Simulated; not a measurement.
Which isomer of CH5F2GaSi gives these data?

These gas-phase data were calculated for one isomer of CH5F2GaSi at B3LYP-D3(BJ)/def2-SVP (harmonic, unscaled wavenumbers; equilibrium rotational constants with average atomic masses):

- rotational constants: 4.177, 1.384, 1.101 GHz
- all wavenumbers above 1500 cm⁻¹: 3131, 3124, 3030, 2204, 1946

Candidates:

(1) `C[Si@H](F)[GaH][F]`, a singlet
(2) `F[SiH2][CH2][GaH][F]`, a singlet

Assign the data to one candidate and say why.

Candidate (1). 1 mode lies between 2000 and 2380 cm⁻¹, one for each Si–H bond, while (2) has 2.

The same quantities for all candidates:

```tsv
	rotational constants (GHz)	wavenumbers above 1500 cm⁻¹	E above the lowest, B3LYP-D3(BJ)/def2-SVP (kcal/mol)
(1)	4.177, 1.384, 1.101	3131, 3124, 3030, 2204, 1946	0.0
(2)	6.451, 1.066, 0.93	3094, 3038, 2263, 2256, 1992	1.8
```

Harmonic stretches to hydrogen usually lie a few per cent above observed fundamentals. Each candidate is one conformer. Programs: an electronic-structure code.

Run times: 4 timed runs behind this (inputs of 10 atoms) took 22 to 84 s of wall time each, on 2 threads of Intel Xeon 6975P-C (Granite Rapids). The hosts were shared, so the times are rough. The program was a development build.
